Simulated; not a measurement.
The numbers below are computed, except where a source is named.
Species: Yb3+. Configuration: [Xe] 4f12.75 6p0.25 (fractional occupations, a model configuration). Code: a radial shooting solver on a logarithmic mesh with Libxc functionals. Model: scalar-relativistic Kohn-Sham, PBE, spin-unpolarised, spherical densities, finite nucleus; Fermi nuclear charge, rms radius 5.3108 fm.

Unscreened Slater integrals over Kohn-Sham orbitals (eV).

\begin{tabular}{lr}
integral & value \\ \hline
F0(6p,6p) & 7.0561 \\
F2(6p,6p) & 3.8784 \\
F0(6p,4f) & 9.3276 \\
F2(6p,4f) & 1.2799 \\
G2(6p,4f) & 0.35496 \\
G4(6p,4f) & 0.32133 \\
F0(6p,5p) & 8.8319 \\
F2(6p,5p) & 2.3369 \\
G0(6p,5p) & 0.47826 \\
G2(6p,5p) & 0.65409 \\
F0(6p,5s) & 8.9857 \\
G1(6p,5s) & 0.79549 \\
F0(4f,4f) & 35.123 \\
F2(4f,4f) & 16.528 \\
F4(4f,4f) & 10.337 \\
F6(4f,4f) & 7.4278 \\
F0(4f,5p) & 21.447 \\
F2(4f,5p) & 7.1532 \\
G2(4f,5p) & 3.6153 \\
G4(4f,5p) & 2.8023 \\
F0(4f,5s) & 24.229 \\
G3(4f,5s) & 4.3322 \\
F0(5p,5p) & 17.766 \\
F2(5p,5p) & 9.5880 \\
F0(5p,5s) & 19.042 \\
G1(5p,5s) & 12.700 \\
F0(5s,5s) & 20.728 \\
\end{tabular}

Derived for the open shells (J is the average intra-shell exchange parameter used in DFT+U). 4f: F4/F2 = 0.625, F6/F2 = 0.449, J = (286 F2 + 195 F4 + 250 F6)/6435 = 1.336 eV. 6p: J = F2/5 = 0.7757 eV.

The calculation behind this took 0.11 s of wall time on one thread (processor not recorded).
